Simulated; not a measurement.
## Ligand exchange: SnH3Br + CuNH2 → SnH3(NH2) + CuBr

Species: SnH3Br `[Br][SnH3]`, singlet; CuNH2 `[NH2][Cu]`, singlet; SnH3(NH2), singlet; CuBr (copper(i) bromide), singlet. The partners trade Br for NH2: Sn–Br and Cu–NH2 bonds give way to Sn–NH2 and Cu–Br.

Shapes, held fixed at every level: PBE0-D4/def2-TZVP. Programs: an electronic-structure code. The zero-point and thermal change to 298 K, harmonic and unscaled (PBE0-D4/def2-TZVP), is +2.5 kJ/mol.

| level | kind | ΔH(298 K) (kJ/mol) | core time (sum over the molecules) |
| --- | --- | --- | --- |
| HF/def2-SVP | Hartree–Fock | -113.8 | – |
| HF/def2-TZVPP | Hartree–Fock | -109.0 | – |
| B3LYP-D4/def2-TZVPP | global hybrid | -44.9 | 20 s |
| BHLYP-D4/def2-TZVPP | global hybrid | -71.1 | 17 s |
| PBE0-D4/def2-TZVPP | global hybrid | -52.0 | 14 s |
| r2SCAN0-D4/def2-TZVPP | global hybrid | -58.0 | 25 s |
| wB97X-V/def2-TZVPP | range-separated hybrid | -59.8 | 42 s |

wB97X-V/def2-TZVPP gives ΔH(298 K) = -59.8 kJ/mol; the levels span -113.8 to -44.9. The median of the levels is -59.8. No measured value is set beside it here. For atoms past krypton def2 sets carry core potentials with scalar relativity. Relativity is left out for Br unless named. Core time is wall time times threads, on shared x86 and Arm servers, and rough.

Time and hardware: 32 timed runs behind this (inputs of 2 to 7 atoms) took 1.3 to 56 s of wall time each (median 2.6 s), on 2 threads of AMD EPYC 7R13 (where recorded). Some hosts were shared, so the times are rough. The program was a development build.
